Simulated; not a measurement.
`[NH2][In]([Cl])[Br]` + CH₃OH → `C[O][In]([Cl])[Br]` + NH₃ at 600 K and 1 bar (ligand exchange at the In–N bond).

Computed with an electronic-structure code on PBE0-D4/def2-TZVP structures; ΔE is electronic, products minus reactants. CCSD(T)/CBS is the MP2 limit (def2-TZVPP, def2-QZVPP) plus CCSD(T) − MP2 in def2-TZVPP, frozen cores. This one scheme is used for every species. def2 core potentials past Kr. For Br, In outer-core shells are correlated without core-valence functions, which leaves a few kJ/mol of doubt a bond. Scalar relativity is left out up to krypton. Each species was taken in one conformer, which may not be the lowest.

```csv
species,CCSD(T)/CBS energy (Eh),H − E (kJ/mol),S (J/(mol·K))
`[NH2][In]([Cl])[Br]`,-3278.93729,121.4,437.8
CH₃OH,-115.61712,163.6,277.3
`C[O][In]([Cl])[Br]`,-3338.04885,172.9,496.7
NH₃,-56.50880,112.4,219.5
```

H − E and S are ideal-gas, rigid-rotor, harmonic terms from PBE0-D4/def2-TZVP, for one conformer and one mirror image of each species. 1 Eh = 2625.50 kJ/mol, R = 8.31446 J/(mol·K).

By hand: ΔE, ΔH, ΔS and ΔG.

ΔE = (-3338.04885) + (-56.50880) − (-3278.93729) − (-115.61712) = -0.00324 Eh = -8.5 kJ/mol. Δ(H − E) = 172.9 + 112.4 − 121.4 − 163.6 = 0.3, so ΔH = -8.2 kJ/mol. ΔS = 496.7 + 219.5 − 437.8 − 277.3 = 1.1 J/(mol·K). ΔG = -8.2 − 600 × (1.1)/1000 = -8.9 kJ/mol.

By hand: the equilibrium constant, and the temperature at which ΔG would vanish if ΔH and ΔS stayed fixed.

log₁₀ K = −ΔG/(RT ln 10) = 0.8. ΔH and −TΔS have one sign here, so there is no such temperature. One of them is within its doubt of zero, so this could turn.

The number of gas molecules stays the same, so ΔS is small and ΔH decides. A doubt of 5 kJ/mol in ΔE shifts log₁₀ K by 0.4 here. Other conformers and mirror images would add mixing entropy, several J/(mol·K) or more a flexible species. Modes under 60 cm⁻¹, often nearly free rotors, make the harmonic entropy too high. These are equilibria of isolated gas molecules and say nothing of rates. Largest T1 diagnostic: 0.014 (customary marks: 0.02 for closed shells, 0.045 for open ones).

Wall times of runs on species here (4 to 8 atoms): PBE0-D4/def2-TZVPP single point (4 runs), 0.46 to 8 s each on 2 to 4 threads; MP2/def2-QZVPP single point (2 runs), 7 to 12 s each on 2 to 4 threads, plus one NVIDIA H100 GPU for one of the runs; PBE0-D4/def2-TZVP relaxation (4 runs), 2.4 to 32 s each on 2 to 4 threads, plus one NVIDIA H100 GPU for one of the runs; PBE0-D4/def2-TZVP vibrational analysis (4 runs), 7.5 s to 2.2 min each on 2 to 4 threads, plus one NVIDIA H100 GPU for one of the runs. They ran on AMD EPYC 7R13 or Arm Neoverse V2 (where recorded). Some hosts and some GPUs were shared, so the times are rough. The program was a development build.
